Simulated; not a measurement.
Reactions of CH$_{5}$ClN$_{2}$Si, SMILES `C=N[SiH](N)Cl`.

Isolated molecules relaxed with PBE0-D4/def2-TZVP; ΔE leaves out vibrations. CCSD(T)/CBS is the MP2 limit (def2-TZVPP, def2-QZVPP) plus CCSD(T) − MP2 in def2-TZVPP, frozen cores. This one scheme is used for every species. Elements past krypton have def2 core potentials. For Br, Ge, In, Y outer-core shells are correlated without core-valence functions, which leaves a few kJ/mol of doubt a bond. Scalar relativity is left out up to krypton. One conformer a species, not always the lowest.

Order these by ΔE at CCSD(T)/CBS, lowest first. (An estimate is asked.)
A. `C=N[SiH](N)Cl` + `[GeH3][CH]1C=N1` → `N[SiH](Cl)[GeH3]` + `C=NC1C=N1`
B. `C=N[SiH](N)Cl` + `C[S][Al]([F])[SiH3]` → `C=N[SiH](N)[SiH3]` + `C[S][Al]([F])[Cl]`
C. `C=N[SiH](N)Cl` + HBr → `N[SiH](Cl)Br` + `C=N`
D. `C=N[SiH](N)Cl` + `FC(F)N[SiH3]` → `N[SiH](F)Cl` + `C=NC(F)N[SiH3]`
E. `C=N[SiH](N)Cl` + `[F][In]([F])[SiH3]` → `C=N[SiH]([SiH3])Cl` + `[NH2][In]([F])[F]`
F. `C=N[SiH](N)Cl` + `[OH][Y]([OH])[F]` → `C=N[SiH](N)O` + `[OH][Y]([F])[Cl]`
G. `C=N[SiH](N)Cl` + `N[SiH2]S[SiH](N)F` → `N[Si@H](F)S[Si@@H](N)Cl` + `C=N[SiH2]N`

D (-117.7 kJ/mol), F (-59.9 kJ/mol), C (-46.7 kJ/mol), B (-29.4 kJ/mol), G (+12.9 kJ/mol), A (+44.6 kJ/mol), E (+110.9 kJ/mol).

Largest T1 diagnostic: 0.016, for `[NH2][In]([F])[F]`.

Wall-clock times of runs on species here: PBE0-D4/def2-TZVP vibrational analysis (13 runs), 3.5 s to 3 min each. They ran on 2 to 4 threads of various AMD EPYC, Arm Neoverse and Intel Xeon processors (where recorded). Some shared hosts; development build.
